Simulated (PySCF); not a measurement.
These are B3LYP-D3(BJ)/def2-TZVP // BP86-D3(BJ)/def2-SVP (PySCF) values and carry that method's errors. Isolated molecules, 0 K electronic values unless said otherwise. One relaxed conformer stands for a flexible species; it need not be the lowest. B3LYP has the VWN-RPA correlation part, as in Gaussian. 

Reference species: [Mo(NH2)6] (neutral, multiplicity 1).

```
Item                                   Result
-------------------------------------  ------
coordination number                         6
charge on the central atom (Mulliken)  1.93 e
```

Changed species: [Mo(NH2)5(CH3)] (1 of 6 NH2 replaced by CH3; the reference has 0 of 6 NH2 replaced by CH3).

Problem. Give the shifts of the coordination number and charge on the central atom (Mulliken).

Solution. the coordination number is nearly the same; the charge on the central atom (Mulliken) drops by 0.14 e, to 1.79 e.
